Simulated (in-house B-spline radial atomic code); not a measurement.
Binding energies in Np5+

NIST's tabulated ground configuration is [Rn] 5f2; each binding energy is the energy of the ion with one electron taken from that subshell, relaxed, less that of the parent. Level of theory: Dirac-Hartree-Fock, average of configuration, Fermi nucleus of rms radius 5.74355 fm; calculated with an all-electron radial atomic-structure program (B-spline basis). Energies include first-order Breit, QED and recoil terms.

```csv
subshell,X-ray name,binding energy (eV),-ε (eV),relaxation (eV)
1s,K,118730,119598.4,103.5
2s,L1,22500.2,22667.7,61.1
2p1/2,L2,21667.8,21841.3,67.0
2p3/2,L3,17677,17797.9,60.7
3s,M1,5816.3,5872.7,33.7
3p1/2,M2,5440.3,5497.6,35.3
3p3/2,M3,4510.2,4553.8,31.8
3d3/2,M4,3920.2,3964.1,35.6
3d5/2,M5,3735.1,3775.2,34.5
4s,N1,1576.1,1596.3,14.7
4p1/2,N2,1405.6,1425.5,14.8
4p3/2,N3,1159.6,1175.0,13.0
4d3/2,N4,887.7,902.3,13.3
4d5/2,N5,842.6,856.0,12.8
5s,O1,410.1,416.4,5.1
5p1/2,O2,341,346.9,4.8
5p3/2,O3,282.3,286.8,4.1
5d3/2,O4,177.3,180.9,3.5
5d5/2,O5,168.4,171.6,3.3
6s,P1,111.5,112.5,0.8
6p1/2,P2,87.58,88.51,0.74
6p3/2,P3,75.63,76.21,0.53
5f,-,62.84,64.28,1.61
```

Relaxation = -ε minus the binding energy without Breit, QED and recoil terms.

Emission lines follow as differences of binding energies, with λ = 12398.42 eV·Å / E:

```tsv
line	holes	energy (eV)	wavelength (Å)
K-L3	1s → 2p3/2	101053.3	0.12269
K-L2	1s → 2p1/2	97062.5	0.12774
K-M3	1s → 3p3/2	114220.1	0.10855
L3-M5	2p3/2 → 3d5/2	13941.9	0.88929
L2-M4	2p1/2 → 3d3/2	17747.6	0.6986
L1-M3	2s → 3p3/2	17990.0	0.68918
L3-M1	2p3/2 → 3s	11860.7	1.0453
L2-N4	2p1/2 → 4d3/2	20780.1	0.59665
```

(1) What screening constant σ does Moseley's law, E = (3/4)·13.6057 eV·(Z - σ)², need for K-L3?

Moseley's non-relativistic formula needs a falling, then negative, screening constant for heavy elements, because relativity binds the 1s electron more strongly than the formula allows.

(2) What does it cost to remove both a 2p1/2 and a 5f electron?

(3) What does it cost to remove both a 5s and a 5p3/2 electron?

(4) What does it cost to remove both a 5d5/2 and a 5f electron?

Results:

(1) σ = -6.51.

(2) 21751 eV, which is 20.41 eV more than the two single binding energies together.

(3) 714.59 eV, which is 22.15 eV more than the two single binding energies together.

(4) 249.82 eV, which is 18.6 eV more than the two single binding energies together.

Run times: 39 timed runs behind this took 1.2 to 1.7 s of wall time each (median 1.4 s), on one thread (processor not recorded).
